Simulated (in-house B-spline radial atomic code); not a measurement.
Orbital energies and mean radii along the 106-electron series, configuration 1s2 2s2 2p6 3s2 3p6 3d10 4s2 4p6 4d10 4f14 5s2 5p6 5d10 5f14 6s2 6p6 6d3/2(4) 6d5/2(1) 7s1. The effective charge is n√(-2ε), a non-relativistic measure. Computed with a B-spline radial code for spherical atoms: Dirac-Hartree-Fock, jj configuration that fills j = l - 1/2 first, finite nuclei.

For ions that NIST doesn't list, the configuration is carried over from the isoelectronic series.

```csv
ion,Z,energy of 7s1/2 (Eh),mean radius of 7s1/2 (bohr),energy of 6s1/2 (Eh),mean radius of 6s1/2 (bohr),energy of 6p3/2 (Eh),mean radius of 6p3/2 (bohr),effective charge of 7s1/2
Fl8+,114,-4.0125,1.7743,-10.733,0.8851,-6.7835,1.1218,19.83
Mc9+,115,-4.6476,1.6974,-11.857,0.86282,-7.6381,1.0914,21.342
Lv10+,116,?,?,?,?,?,?,?
Ts11+,117,?,?,?,?,?,?,?
Og12+,118,-6.7602,1.5077,-15.538,0.80126,-10.418,1.0106,25.739
```

Task: Fill in the row of Lv10+.

Result: energy of 7s1/2 (Eh): -5.3173; mean radius of 7s1/2 (bohr): 1.6281; energy of 6s1/2 (Eh): -13.033; mean radius of 6s1/2 (bohr): 0.84147; energy of 6p3/2 (Eh): -8.5292; mean radius of 6p3/2 (bohr): 1.0628; effective charge of 7s1/2: 22.828.

Task: Fill in the row of Ts11+.

Result: energy of 7s1/2 (Eh): -6.0215; mean radius of 7s1/2 (bohr): 1.5652; energy of 6s1/2 (Eh): -14.26; mean radius of 6s1/2 (bohr): 0.82096; energy of 6p3/2 (Eh): -9.4559; mean radius of 6p3/2 (bohr): 1.0359; effective charge of 7s1/2: 24.292.

Task: How does the screening of 7s1/2 change?

Result: Z less the effective charge goes from 94.17 at Z = 114 to 92.26 at Z = 118.

Cost: 5 timed runs behind this took 1.8 to 2.8 s of wall time each (median 2 s), on one thread (processor not recorded).
